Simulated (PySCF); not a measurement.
AlH4, SMILES [AlH4-], charge -1. Atoms are numbered in the order given.

```xyz
5

Al     0.0000     0.0000     0.0000
H      0.9506     0.9506     0.9506
H     -0.9506     0.9506    -0.9506
H     -0.9506    -0.9506     0.9506
H      0.9506    -0.9506    -0.9506
```
Charge -1, spin multiplicity 1.

The structure is a stationary point at PBE0-D3(BJ)/def2-TZVPD. The isomer is the one that the SMILES or the coordinates give; other isomers of the formula were not compared.

Method: HF/def2-TZVPD (PySCF).

Mulliken values depend strongly on the basis, most of all with diffuse functions as here. ESP charges are fitted to the potential on shells at 1.4 to 2.0 van der Waals radii. Atomic charges (e):

```
atom    IAO  meta-Löwdin  Mulliken  ESP fit
----  -----  -----------  --------  -------
Al1    0.27         0.07     -0.10     0.64
H2    -0.32        -0.27     -0.22    -0.41
H3    -0.32        -0.27     -0.22    -0.41
H4    -0.32        -0.27     -0.22    -0.41
H5    -0.32        -0.27     -0.22    -0.41
```
